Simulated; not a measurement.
`O[SiH](Br)O[SiH3]` + HCl → `O[SiH](Cl)Br` + `O[SiH3]` at 600 K and 1 bar (ligand exchange at the Si–O bond).

Program: an electronic-structure code. Geometries: PBE0-D4/def2-TZVP. ΔE: electronic, gas phase. CCSD(T)/CBS adds triple-zeta CCSD(T) − MP2 to the extrapolated MP2 energy (def2 sets, frozen cores). This one scheme is used for every species. For Br outer-core shells are correlated without core-valence functions, which leaves a few kJ/mol of doubt a bond. Scalar relativity is left out up to krypton. One conformer a species, not always the lowest.

```
            species  CCSD(T)/CBS energy (Eh)  H − E (kJ/mol)  S (J/(mol·K))
`O[SiH](Br)O[SiH3]`              -3305.02778           212.6          502.8
                HCl               -460.38127            35.4          207.2
     `O[SiH](Cl)Br`              -3398.70645           115.3          399.3
          `O[SiH3]`               -366.69042           135.7          307.9
```

H − E and S are ideal-gas, rigid-rotor, harmonic terms from PBE0-D4/def2-TZVP, for one conformer and one mirror image of each species. 1 Eh = 2625.50 kJ/mol, R = 8.31446 J/(mol·K).

Task: By hand: ΔE, ΔH, ΔS and ΔG.

Result: ΔE = (-3398.70645) + (-366.69042) − (-3305.02778) − (-460.38127) = 0.01218 Eh = 32.0 kJ/mol. Δ(H − E) = 115.3 + 135.7 − 212.6 − 35.4 = 3.0, so ΔH = 35.0 kJ/mol. ΔS = 399.3 + 307.9 − 502.8 − 207.2 = -2.8 J/(mol·K). ΔG = 35.0 − 600 × (-2.8)/1000 = 36.7 kJ/mol.

Task: By hand: the equilibrium constant, and the temperature at which ΔG would vanish if ΔH and ΔS stayed fixed.

Result: log₁₀ K = −ΔG/(RT ln 10) = -3.2. ΔH and −TΔS have one sign here, so there is no such temperature.

The number of gas molecules stays the same, so ΔS is small and ΔH decides. A doubt of 5 kJ/mol in ΔE shifts log₁₀ K by 0.4 here. Other conformers and mirror images would add mixing entropy, several J/(mol·K) or more a flexible species. Modes under 60 cm⁻¹, often nearly free rotors, make the harmonic entropy too high. These are equilibria of isolated gas molecules and say nothing of rates. Largest T1 diagnostic: 0.011 (customary marks: 0.02 for closed shells, 0.045 for open ones).

ΔS is within the doubt of such terms, so its sign, and with it that verdict, could turn.

Wall times of runs on species here (2 to 10 atoms): PBE0-D4/def2-TZVP relaxation (4 runs), 0.65 s to 4.5 min each; PBE0-D4/def2-TZVP vibrational analysis (4 runs), 1.5 s to 3 min each. They ran on 2 to 4 threads of AMD EPYC 7B13 (where recorded). Some hosts were shared with other jobs. The program was a development build.
